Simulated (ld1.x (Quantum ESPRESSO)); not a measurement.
# americium (Am): ultrasoft pseudisation with PBE, fully relativistic reference atom.

* Element: americium (Am)
* Generator: ld1.x (Quantum ESPRESSO) 7.5
* Type: ultrasoft
* Functional: PBE
* Relativity: fully relativistic
* Frozen core: [Xe] 4f14 5d10 5f6
* Valence charge: 11
* Reference configuration: 6s2 6p6 6d1 7s2 7p0
* Partial waves: 6s (bound): rcut 1.90, rcutus 2.65 bohr; 7s (bound): rcut 1.90, rcutus 2.65 bohr; 6p (bound): rcut 2.55, rcutus 3.45 bohr; 7p (bound, empty): rcut 2.55, rcutus 3.45 bohr; 6d (bound): rcut 3.50, rcutus 4.70 bohr; 6d channel at 0.15 Ry: rcut 3.50, rcutus 4.70 bohr
* Local potential: all-electron potential smoothed inside 3.55 bohr (lloc = -2)
* Core correction: a·sin(br)/r model core inside 2.00 bohr
* Augmentation charge: PSQ, radius 2.05 bohr

Open shells are filled in proportion to 2j + 1 (rel_dist='average').

(1) Is a potential produced?

## Answers

(1) No. ld1.x (Quantum ESPRESSO) 7.5 stopped with "chargeps: negative rho": the spherical valence density built from the smooth waves and the augmentation charge turned negative at some radius.

Time and hardware: the run behind this lasted 0.3 s of wall time on one thread (processor not recorded).
